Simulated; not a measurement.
Results of a calculation; reference values are marked as such.
I3+, 50 electrons, occupied as [Kr] 4d10 5s1.5 5p2 4f0.5 (fractional occupations, a model configuration).

Level of theory: Dirac Kohn-Sham, PBE, spin-unpolarised, spherical densities, point nucleus; open shells fill j = l - 1/2 first (a radial shooting solver on a logarithmic mesh with Libxc functionals).

Energy parts (eV):
part                       energy
total                 -193643.490
kinetic                205268.820
electron-nucleus      -469007.656
Hartree                 75008.908
exchange-correlation    -4913.562

Orbitals (lengths in bohr, moments of r in powers of bohr; r(90%) holds 90 % of the orbital's charge):
orbital  occ.  eigenvalue (eV)  r(90%)     <r^2>  small-component weight
1s1/2       2        -32994.77  0.0490  0.001005                3.81e-02
2s1/2       2        -5124.327   0.181   0.01613                8.15e-03
2p1/2       2        -4809.812   0.162   0.01193                8.18e-03
2p3/2       4        -4511.056   0.169   0.01322                7.76e-03
3s1/2       2        -1060.733   0.461    0.1126                2.41e-03
3p1/2       2        -930.7337   0.457    0.1074                2.36e-03
3p3/2       4        -874.5001   0.473    0.1155                2.24e-03
3d3/2       4        -645.5618   0.450   0.09718                2.12e-03
3d5/2       6        -633.7362   0.455   0.09953                2.09e-03
4s1/2       2        -213.2350    1.07    0.6182                6.90e-04
4p1/2       2        -167.8591    1.13    0.6795                6.28e-04
4p3/2       4        -156.8990    1.17    0.7295                5.92e-04
4d3/2       4         -83.9050    1.38    0.9662                4.52e-04
4d5/2       6         -82.1778    1.40    0.9897                4.43e-04
5s1/2     1.5         -46.9466    2.62     3.738                1.38e-04
5p1/2       2         -35.7581    2.98     4.781                1.09e-04
5p3/2       0         -34.2981    3.08     5.104                1.02e-04
4f5/2     0.5         -13.7300    4.30     8.009                8.16e-05
4f7/2       0         -13.6921    4.32     8.096                8.03e-05

The highest occupied level is 4f5/2 at -13.730 eV. The configuration is held as typed, so some empty levels lie below it. Summed over all electrons, <r^2> = 36.49 bohr^2, which gives a Langevin (diamagnetic) susceptibility term of -28.9 x 10^-6 cm^3/mol.

Run time: the run behind this needed 0.14 s (wall time) on one thread (processor not recorded).
